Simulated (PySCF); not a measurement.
Isomers C3H12N2OSi:

A. SMILES O(C)[Si@H](N)N(C)C
B. `CN[Si@@H](O)N(C)C`
C. SMILES CC[Si](N)(N)OC

Spectrum 1. $^{1}$H NMR (300 MHz, computed): δ 4.66 (s, 1H), 2.81 (s, 3H), 2.50 (s, 6H), 1.05 (br s, 1H), 0.39 (br s, 1H). $^{13}$C{$^{1}$H} NMR (computed): δ 38.5 (CH3), 29.3 (CH3).

Spectrum 2. $^{1}$H NMR (300 MHz, computed): δ 3.82 (s, 3H), 0.97 (t, 3H), 0.55 (q, 2H), 0.39 (br s, 4H). $^{13}$C{$^{1}$H} NMR (computed): δ 53.1 (CH3), 9.0 (CH3), 7.6 (CH2).

Spectrum 3. $^{1}$H NMR (300 MHz, computed): δ 5.16 (s, 1H), 3.79 (s, 3H), 2.52 (s, 6H), 0.61 (br s, 2H). $^{13}$C{$^{1}$H} NMR (computed): δ 50.4 (CH3), 38.0 (CH3).

- PBE0/pcSseg-1 with gauge-including orbitals
- GFN2-xTB structure
- program: PySCF 2.14.0 with density-fitted response routines
- equivalent nuclei averaged, one computed conformer, isolated molecule, no relativistic terms

References, each an isolated molecule treated in the same way: $^{1}$H, $^{13}$C vs TMS. Where no couplings were computed, multiplicities follow the n + 1 count of equivalent neighbours, and m marks all less simple cases (inequivalent or close neighbours, rings, F or P nearby). Shifts are as computed. Against solution values, carbons near 30 ppm lie about +3 ppm off and those near 130 ppm about +5 ppm. Of 1211 compounds with measured shifts, 218 miss one by over three times the rms of a fit or turn the order of signals round; such compounds aren't used in these exercises. OH and NH positions are gas-phase values without hydrogen bonding to other molecules.

Which spectrum belongs to which compound?

Results:

1–B, 2–C, 3–A.

- Spectrum 1 (B): 2 $^{13}$C signals; δC 38.5 is a methyl carbon bonded to N; δC 29.3 is a methyl carbon bonded to N.
- Spectrum 2 (C): 3 $^{13}$C signals; δC 53.1 is a methyl carbon bonded to O; δC 9.0 is a methyl carbon.
- Spectrum 3 (A): 2 $^{13}$C signals; δC 50.4 is a methyl carbon bonded to O; δC 38.0 is a methyl carbon bonded to N.

Time and hardware: 3 timed runs behind this (PBE0/pcSseg-1 NMR shielding; inputs of 19 atoms) took 30 to 43 s of wall time each, on one thread of Arm Neoverse V1 or Arm Neoverse V2. The hosts were shared, so the times are rough.
